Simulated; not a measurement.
Basis-set extrapolation for `C=CC(=O)OCCCC` (PBE0-D4/def2-TZVP geometry, frozen core). Multiplicity 1, RHF reference.

|  | def2-TZVPP | def2-QZVPP |
| --- | --- | --- |
| HF | -421.952964 | -421.971909 |
| MP2 correlation | -1.631071 | -1.742207 |
| CCSD(T) correlation | -1.764476 | not run |

Energies in hartree. Use E(X) = E(∞) + A·exp(−7.88·√X) for Hartree–Fock and E(X) = E(∞) + B·X^(−2.97) for correlation, with X = 3 and 4, and add CCSD(T) minus MP2 of the smaller set to the MP2 limit.

What is the CCSD(T) energy at the basis-set limit?

HF limit: -421.971909 + (-0.018945) × 0.13774 = -421.97452. MP2 limit: -1.742207 + (-0.111136) × 0.74074 = -1.82453. Higher-order term: -1.764476 − (-1.631071) = -0.13340. Total: -423.93245 hartree, 5.85 eV below CCSD(T)/def2-TZVPP.

Wall time of a run on this molecule: PBE0-D4/def2-TZVP relaxation, 37 s. It ran on one NVIDIA H100 GPU, with 5 threads of AMD EPYC 7R13. Shared host and GPU; development build.
